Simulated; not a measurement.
The numbers below are computed, except where a source is named.
All-electron atom: the actinium ion Ac34+ in [Kr] 4d10 4f9. Code: a radial shooting solver on a logarithmic mesh with Libxc functionals. Model: scalar-relativistic Kohn-Sham, PBE, spin-polarised, spherical densities, finite nucleus; open shells are filled with parallel spins first (spin-orbit coupling, left out, can overturn this in heavy ions); Fermi nuclear charge, rms radius 5.6697 fm.

Normalised radial functions P(r) = r R(r), r in bohr:

| r | 4p down | 5s down |
|---|---|---|
| 0.001227 | 0.0137 | 0.1821 |
| 0.001802 | 0.0255 | 0.2287 |
| 0.002645 | 0.0469 | 0.2775 |
| 0.003883 | 0.0856 | 0.3190 |
| 0.005747 | 0.1551 | 0.3347 |
| 0.008437 | 0.2685 | 0.2940 |
| 0.01239 | 0.4395 | 0.1621 |
| 0.01833 | 0.6596 | -0.0831 |
| 0.02691 | 0.8326 | -0.3703 |
| 0.03951 | 0.7579 | -0.5045 |
| 0.05801 | 0.1927 | -0.2179 |
| 0.08585 | -0.7750 | 0.4507 |
| 0.126 | -1.1750 | 0.6660 |
| 0.1851 | -0.0353 | -0.2539 |
| 0.2739 | 1.7031 | -0.9896 |
| 0.4021 | 1.7751 | 0.2818 |
| 0.5903 | 0.6575 | 1.5892 |
| 0.8667 | 0.0758 | 0.8914 |
| 1.283 | 0.0016 | 0.1067 |
| 1.883 | 0.0000 | 0.0020 |

4p down: eigenvalue -1998.1 eV, 2 radial nodes at r = 0.0631, 0.186 bohr, <r> = 0.350 bohr, 90 % of the charge inside 0.502 bohr. 5s down (empty): eigenvalue -1167.6 eV, 4 radial nodes at r = 0.0163, 0.0666, 0.171, 0.380 bohr, <r> = 0.613 bohr, 90 % of the charge inside 0.852 bohr.

Timing: the calculation behind this took 0.21 s on one thread (processor not recorded).
